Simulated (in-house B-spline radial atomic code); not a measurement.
Configurations of Fm6+, with energies counted from [Rn] (5f5/2)6 (5f7/2)2. Method: Dirac-Hartree-Fock, average of each configuration as written, Fermi nucleus of rms radius 5.88517 fm. Calculated with a B-spline radial code for spherical atoms. Energies include first-order Breit, QED and recoil terms.

Occupations are held fixed; configurations that lie above the ionisation limit could autoionise.

```csv
configuration,E - E(ref) (eV),highest orbital,its <r> (bohr)
[Rn] (5f5/2)1 (5f7/2)7,11.346,5f7/2,0.9661
[Xe] 4f14 5d10 (5f5/2)5 (5f7/2)3 6s2 (6p1/2)2 (6p3/2)3 (9d3/2)1,87.384,9d3/2,8.198
[Rn] (5f7/2)7 (10g9/2)1,100.36,10g9/2,18.94
[Xe] 4f14 5d10 (5f5/2)1 (5f7/2)7 6s2 (6p1/2)1 (6p3/2)4 (8p3/2)1,101.98,8p3/2,4.837
[Xe] 4f14 5d10 (5f5/2)3 (5f7/2)5 6s2 (6p1/2)1 (6p3/2)4 9s1,106.5,9s1/2,6.262
[Xe] 4f14 (5d3/2)4 (5d5/2)5 (5f5/2)6 (5f7/2)2 6s2 6p6 9s1,208.59,9s1/2,6.24
[Xe] (4f5/2)5 (4f7/2)8 5d10 (5f5/2)6 (5f7/2)2 6s2 6p6 (9d3/2)1,675.85,9d3/2,8.133
```

**Question.** Order these further configurations by energy, lowest first.
A. [Rn] (5f5/2)3 (5f7/2)5
B. [Xe] (4f5/2)6 (4f7/2)7 5d10 (5f7/2)8 6s2 6p6 (10p3/2)1
C. [Rn] (5f5/2)2 (5f7/2)6
D. [Rn] (5f7/2)8
E. [Xe] 4f14 (5d3/2)3 (5d5/2)6 (5f5/2)2 (5f7/2)6 6s2 6p6 10s1

**Answer.** A (8.9795 eV), C (10.526 eV), D (11.441 eV), E (241.68 eV), B (673.24 eV).

**Question.** How far above the reference does [Rn] (5f7/2)7 (8d3/2)1 lie?

**Answer.** 83.453 eV; its least bound orbital is 8d3/2 with <r> = 5.668 bohr.

**Question.** How far above the reference does [Xe] (4f5/2)6 (4f7/2)7 5d10 (5f7/2)8 6s2 6p6 (7d3/2)1 lie?

**Answer.** 650.6 eV; its least bound orbital is 7d3/2 with <r> = 3.558 bohr.

Time and hardware: 15 timed runs behind this took 1.4 to 2.1 s of wall time each (median 1.8 s), on one thread (processor not recorded).
